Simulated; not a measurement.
The gradient vanishes at this geometry of [GeH2(OH)]−.

```xyz
5

Ge    -0.5682     0.0000    -0.1658
H     -1.2102     0.0000     1.2192
H     -1.1400     0.0000    -1.5750
O      1.3189     0.0000    -0.2032
H      1.5994     0.0000     0.7249
```
Charge -1, spin multiplicity 1.

Q: Is this stationary point a minimum or a saddle point for PBE-D3(BJ)/def2-TZVPD, restricted as run? Give the evidence from the Hessian.

A: Saddle of order 2, 1175i, 506i cm⁻¹. Modes (cm⁻¹): 1175i, 506i, 478, 548, 746, 901 (the lowest ones). The lowest imaginary mode moves mainly H2, H3. Stepping along it and relaxing lowers the energy by 52.7 kcal/mol: the bonds are kept, in a shape that is pyramidal, angles summing to 284° (that point against this one: Ge–H 1.64 against 1.52/1.53 Å; Ge–O 1.95 against 1.89 Å; sorted bond angles differing by up to 42°; H–Ge–O–H torsions 134° against 0/180°), and the point group is then Cs (minimum). The finite-difference Hessian keeps the D3 coordination weights fixed. Another start of this set ends 0.37 kcal/mol lower than the final point (pyramidal, angles summing to 284°; that end against this one: another conformation, H–Ge–O–H torsions 45° against 134°; Cs).
